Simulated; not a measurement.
A set of 12 reactions (ligand exchange), with CCSD(T)/CBS values in kJ/mol:

| reaction | ΔE |
| --- | --- |
| `OC(O)(O)O[SiH3]` + H₂Te → `[SiH3][TeH]` + `OC(O)(O)O` | 20.4 |
| `N=C(O)C[SiH2]Cl` + `CN[SiH2]Cl` → `CN([SiH2]Cl)[SiH2]Cl` + `CC(=N)O` | -67.4 |
| `[SiH3]C1C[AsH]1` + `[NH2][SbH2]` → `[SiH3][NH][SbH2]` + `C1C[AsH]1` | -49.3 |
| `[SiH3][SiH2]BCl` + NH₃ → `NBCl` + `[SiH3][SiH3]` | -148.1 |
| `O[SiH2][Si](O)(Cl)Cl` + `OCF` → `O[SiH2]OCF` + `O[SiH](Cl)Cl` | -114.6 |
| `C[O][Zn][F]` + `OB(O)O` → `OB(O)[O][Zn][F]` + CH₃OH | -9.5 |
| `OC(O)[SiH2][SiH3]` + `BN` → `BN[SiH2][SiH3]` + `OCO` | -62.8 |
| `O[SiH2]S[Si](O)(O)O` + `N[SiH2]N` → `N[SiH2]N[SiH2]O` + `O[Si](O)(O)S` | 3.7 |
| `O=C=[N][SnH2][Cl]` + HCl → `[Cl][SnH2][Cl]` + `N=C=O` | -39.5 |
| `C[CH2][AlH][SiH3]` + `[AlH2][SH]` → `[AlH2][S][SiH3]` + `C[CH2][AlH2]` | -52.3 |
| `[CH3][AlH][SnH3]` + `O[SiH3]` → `[SiH3][O][SnH3]` + `[CH3][AlH2]` | 12.2 |
| `C[CH2][AlH][SiH3]` + `C=N` → `C=[N][AlH][SiH3]` + `CC` | -98.1 |

Computed with an electronic-structure code on PBE0-D4/def2-TZVP structures; ΔE is electronic, products minus reactants. CBS: MP2 limit from def2 TZ/QZ plus the TZ coupled-cluster correction, frozen cores. This one scheme is used for every species. Functionals use def2-TZVPP. B3LYP here is the variant with VWN-RPA as its local correlation; programs differ in this. Elements past krypton have def2 core potentials. For As, Sb, Sn, Te outer-core shells are correlated without core-valence functions, which leaves a few kJ/mol of doubt a bond. Scalar relativity is left out up to krypton. One conformer a species, not always the lowest.

Problem. Give the mean, mean absolute and largest difference (level minus CCSD(T)/CBS, kJ/mol) for: B3LYP-D4, ωB97X-V, ωB97M-V, B2PLYP, PBE, B3LYP, HF/def2-TZVPP, SCS-MP2/def2-TZVPP, CCSD(T)/def2-TZVPP, HF/def2-QZVPP, MP2/def2-QZVPP, HF/CBS(def2), MP2/CBS(def2), CCSD/CBS(def2). (Best estimate.)

Solution. Computed: 
```json
{"level": "B3LYP-D4", "mean": "0.2", "mean absolute": "4.3", "largest": "-9.4"}
{"level": "ωB97X-V", "mean": "0.3", "mean absolute": "2.9", "largest": "-5.1"}
{"level": "ωB97M-V", "mean": "-0.5", "mean absolute": "3.3", "largest": "-8.7"}
{"level": "B2PLYP", "mean": "-2.1", "mean absolute": "4.2", "largest": "-10.3"}
{"level": "PBE", "mean": "6.2", "mean absolute": "11.5", "largest": "24.6"}
{"level": "B3LYP", "mean": "-1.4", "mean absolute": "5.8", "largest": "-13.0"}
{"level": "HF/def2-TZVPP", "mean": "-9.7", "mean absolute": "12.1", "largest": "-23.1"}
{"level": "SCS-MP2/def2-TZVPP", "mean": "-3.3", "mean absolute": "5.8", "largest": "-10.5"}
{"level": "CCSD(T)/def2-TZVPP", "mean": "0.6", "mean absolute": "2.2", "largest": "6.3"}
{"level": "HF/def2-QZVPP", "mean": "-10.5", "mean absolute": "13.0", "largest": "-25.2"}
{"level": "MP2/def2-QZVPP", "mean": "-2.6", "mean absolute": "3.7", "largest": "-10.9"}
{"level": "HF/CBS(def2)", "mean": "-10.7", "mean absolute": "13.2", "largest": "-25.5"}
{"level": "MP2/CBS(def2)", "mean": "-2.5", "mean absolute": "3.6", "largest": "-12.5"}
{"level": "CCSD/CBS(def2)", "mean": "-1.2", "mean absolute": "1.6", "largest": "-4.1"}
```

The largest T1 diagnostic in the set is 0.018, for `N=C=O` (customary mark 0.02).

CCSD(T)/CBS is a level of theory with its own doubt, and the functionals carry their triple-zeta basis error, so these figures describe this set and don't rank the functionals.

Wall-clock times of runs on species here (2 to 13 atoms): PBE0-D4/def2-TZVPP single point (47 runs), 0.2 to 9.6 s each on 2 to 4 threads, plus one NVIDIA H100 GPU for 4 of the runs; wB97X-V/def2-TZVPP single point (47 runs), 0.6 s to 1.7 min each on 2 to 4 threads, plus one NVIDIA H100 GPU for 4 of the runs; wB97M-V/def2-TZVPP single point (47 runs), 0.8 to 32 s each on 2 to 4 threads, plus one NVIDIA H100 GPU for 4 of the runs; MP2/def2-QZVPP single point (31 runs), 3 to 41 s each on 2 to 4 threads, plus one NVIDIA H100 GPU for 4 of the runs; CCSD(T)/def2-QZVPP single point (14 runs), 0.95 s to 6.2 min each on 2 threads, plus one NVIDIA H100 GPU for 4 of the runs; PBE0-D4/def2-TZVP vibrational analysis (33 runs), 1.5 s to 3.2 min each on 2 to 4 threads. They ran on various AMD EPYC, Arm Neoverse and Intel Xeon processors (where recorded). Some hosts and some GPUs were shared, and the program was a development build.
